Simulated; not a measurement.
Species: Md XCI. Configuration: [Ne] 3s1. Calculated with a radial shooting solver on a logarithmic mesh with Libxc functionals: Dirac Kohn-Sham, exchange-only PBE, spin-unpolarised, spherical densities, finite nucleus; Fermi nuclear charge, rms radius 5.89 fm (estimated from 0.836 A^(1/3) + 0.57 fm).

Radial electron density D(r) = 4 pi r^2 rho(r):

| r (bohr) | D(r) (e/bohr) |
|---|---|
| 0.001429 | 56.18 |
| 0.001759 | 69.78 |
| 0.002183 | 85.92 |
| 0.002688 | 102.9 |
| 0.003336 | 121.0 |
| 0.004107 | 137.2 |
| 0.005097 | 150.8 |
| 0.006275 | 158.4 |
| 0.007726 | 158.9 |
| 0.009589 | 151.8 |
| 0.01181 | 140.0 |
| 0.01465 | 128.5 |
| 0.01804 | 124.8 |
| 0.02221 | 132.7 |
| 0.02757 | 149.8 |
| 0.03394 | 162.7 |
| 0.04212 | 156.5 |
| 0.05186 | 126.0 |
| 0.06386 | 82.45 |
| 0.07925 | 43.85 |
| 0.09758 | 23.24 |
| 0.1211 | 13.54 |
| 0.1491 | 7.316 |
| 0.1851 | 2.562 |
| 0.2278 | 0.5253 |
| 0.2805 | 0.05351 |
| 0.3482 | 0.002035 |

D(r) has 2 maxima, at r = 0.00708, 0.0359 bohr, and minima at 0.0175 bohr, inside which lie 2.22 electrons.

The calculation behind this needed 0.06 s (wall time) on one thread (processor not recorded).
